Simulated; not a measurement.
C2H6MgO2, SMILES `C[O][Mg][O]C`. Charge 0, multiplicity 1.

```xyz
11

C    -2.349    1.557    1.367
O    -1.317    0.874    0.766
Mg    0.000    0.000    0.000
O     1.317   -0.873   -0.767
C     2.349   -1.557   -1.367
H    -2.694    2.400    0.750
H    -3.219    0.909    1.545
H    -2.051    1.972    2.341
H     3.272   -1.506   -0.773
H     2.582   -1.152   -2.363
H     2.109   -2.622   -1.500
```

Question: List the harmonic frequencies (cm⁻¹, unscaled) at PBE0-D4/def2-TZVP. (An estimate is asked.)

Answer: The calculation gave: 7, 57, 57, 84, 84, 160, 160, 426, 757, 1190, 1190, 1191, 1191, 1277, 1292, 1486, 1487, 1494, 1494, 1494, 1494, 2966, 2969, 3016, 3016, 3016, 3016.

Wall-clock time of a run on this molecule: PBE0-D4/def2-TZVP vibrational analysis, 1.8 min. It ran on 4 threads of Arm Neoverse V2. Shared host; development build.
